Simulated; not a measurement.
Ti(NMeEt)F3 (C3H8F3NTi). Total charge 0; singlet. Geometry PBE0-D4/def2-SVP.

```tsv
atom	x (Å)	y (Å)	z (Å)
Ti1	-0.4081	-1.5720	1.2375
N2	-0.1445	-0.4994	-0.2244
C3	0.5319	-0.8244	-1.4536
C4	-0.6438	0.8558	-0.0664
C5	0.4423	1.8856	0.2045
H6	-0.1300	-0.6619	-2.3247
H7	1.4405	-0.2136	-1.6018
H8	0.8360	-1.8811	-1.4493
H9	-1.2314	1.1271	-0.9647
H10	-1.3711	0.8625	0.7668
H11	0.0025	2.8862	0.3309
H12	0.9877	1.6282	1.1247
H13	1.1659	1.9418	-0.6226
F14	0.3941	-0.7973	2.5943
F15	0.2548	-3.1407	0.8589
F16	-2.1268	-1.5967	1.5898
```

Estimate the orbital energies around the gap (eV) with PBE-D4/def2-SVP, revPBE-D4/def2-TZVP, r2SCAN-D4/def2-TZVP, PBE0-D4/def2-SVP, PBE0-D4/def2-TZVP.


| orbital | PBE-D4/def2-SVP | revPBE-D4/def2-TZVP | r2SCAN-D4/def2-TZVP | PBE0-D4/def2-SVP | PBE0-D4/def2-TZVP |
| --- | --- | --- | --- | --- | --- |
| HOMO−9 | -9.90 | -10.12 | -10.69 | -11.93 | -12.09 |
| HOMO−8 | -9.80 | -9.98 | -10.50 | -11.78 | -11.98 |
| HOMO−7 | -9.63 | -9.86 | -10.40 | -11.59 | -11.78 |
| HOMO−6 | -9.32 | -9.56 | -10.12 | -11.39 | -11.64 |
| HOMO−5 | -9.24 | -9.51 | -10.11 | -11.35 | -11.50 |
| HOMO−4 | -9.17 | -9.30 | -9.86 | -11.13 | -11.41 |
| HOMO−3 | -8.97 | -9.26 | -9.73 | -10.82 | -10.89 |
| HOMO−2 | -8.73 | -8.83 | -9.22 | -10.31 | -10.37 |
| HOMO−1 | -7.88 | -7.98 | -8.36 | -9.47 | -9.53 |
| HOMO | -5.84 | -5.96 | -6.29 | -7.28 | -7.37 |
| LUMO | -2.78 | -2.89 | -2.91 | -1.93 | -1.96 |
| LUMO+1 | -2.23 | -2.35 | -2.42 | -1.53 | -1.57 |
| LUMO+2 | -1.45 | -1.59 | -1.64 | -0.69 | -0.78 |
| LUMO+3 | -1.01 | -1.17 | -1.21 | -0.29 | -0.39 |
| LUMO+4 | -0.98 | -1.12 | -1.15 | -0.28 | -0.38 |
| LUMO+5 | -0.25 | -0.35 | 0.18 | 0.35 | 0.26 |

Wall times with 16 atoms in the input: PBE-D4/def2-SVP single point, 3.1 s; PBE0-D4/def2-SVP single point, 4.3 s; revPBE-D4/def2-TZVP single point, 5.5 s; PBE0-D4/def2-TZVP single point, 9.5 s; r2SCAN-D4/def2-TZVP single point, 11 s. They ran on 4 threads of Arm Neoverse V2. Launch command: `dft run in.yaml --threads 4 --pin off --events-out ev --progress --plain --max-ram 4787MiB`. The times give a sense of scale, and aren't a controlled comparison. The hosts were shared with other jobs. The program was a development build.
